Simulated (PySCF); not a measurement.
def2 core potentials replace the inner electrons of I. The geometry has D5d symmetry (within 0.05 Å) and had no frequency check at the DFT level, so a distortion to lower symmetry isn't ruled out.

Delta-SCF ions had no search for a lower state. 

Cartesian coordinates (Å):
```xyz
15

Al     0.0002    -0.0005    -0.0001
Al     0.0003    -1.3711    -2.2094
Al    -1.4117    -2.2611     0.0181
Al    -2.2732     0.0200    -1.3918
Al    -0.0034    -1.4219     2.2549
Al    -1.4018     2.2669    -0.0210
Al     2.2792     0.0090    -1.3834
Al     0.0091     1.4194    -2.2561
Al     1.4045    -2.2656     0.0226
Al    -2.2787    -0.0106     1.3820
Al    -0.0043     1.3607     2.2152
Al     1.4099     2.2621    -0.0150
Al     2.2754    -0.0147     1.3892
I     -0.0014    -2.6936    -4.3727
I     -0.0040     2.7007     4.3675
```
Charge -1, spin multiplicity 1.

### Question
Estimate the HOMO, vertical detachment energy (Delta-SCF), LUMO, HOMO–LUMO gap and total energy that PBE0-D3(BJ)/def2-SVPD // B3LYP-D3(BJ)/def2-SVP (PySCF) returns for this input.

### Answer

The HOMO is -2.83 eV. The vertical detachment energy (Delta-SCF) comes out as 3.87 eV and the LUMO is -0.02 eV. The HOMO–LUMO gap is 2.81 eV and the total energy comes out as -3745.1493 Ha.
